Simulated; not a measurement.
Consider the redistribution: `C=C(F)[SiH2]S` + `FC[SiH2]F` → `C=C(F)[SiH3]` + `F[SiH2]C(F)S`.

Gas-phase electronic energies from the program, PBE0-D4/def2-TZVP geometries. CCSD(T)/CBS adds triple-zeta CCSD(T) − MP2 to the extrapolated MP2 energy (def2 sets, frozen cores). Functionals use def2-TZVPP. Each species was taken in one conformer, which may not be the lowest.

Is it downhill or uphill in electronic energy at CCSD(T)/CBS, and by how much? (An estimate is asked.)

The program gave: Uphill: ΔE = +22.7 kcal/mol.

What do these levels give: PBE0-D4, ωB97X-V, ωB97M-V, B2PLYP, PBE, HF/def2-TZVPP, SCS-MP2/def2-TZVPP, CCSD/def2-TZVPP, CCSD(T)/def2-TZVPP, MP2/def2-QZVPP, SCS-MP2/def2-QZVPP, CCSD/CBS(def2)? (Estimate.)

The program gave: PBE0-D4 22.7, ωB97X-V 22.1, ωB97M-V 22.3, B2PLYP 22.6, PBE 21.4, HF/def2-TZVPP 24.9, SCS-MP2/def2-TZVPP 22.9, CCSD/def2-TZVPP 23.0, CCSD(T)/def2-TZVPP 22.4, MP2/def2-QZVPP 23.4, SCS-MP2/def2-QZVPP 23.1, CCSD/CBS(def2) 23.3 kcal/mol.

Largest T1 diagnostic among the species: 0.013.

From PBE to PBE0 (25 % exact exchange), in def2-TZVPP and without D4, ΔE moves by +1.5 kcal/mol. In def2-TZVPP, CCSD(T) changes the Hartree–Fock value by −2.5 kcal/mol (the triples alone add −0.6 kcal/mol) and MP2 changes it by −1.7 kcal/mol.

Wall times of runs on species here (8 to 10 atoms): PBE0-D4/def2-TZVPP single point (4 runs), 1.1 to 3.2 s each; PBE0-D4/def2-TZVP vibrational analysis (3 runs), 54 s to 1.7 min each. They ran on 2 to 4 threads of various AMD EPYC and Arm Neoverse processors. The hosts were shared with other jobs. The program was a development build.
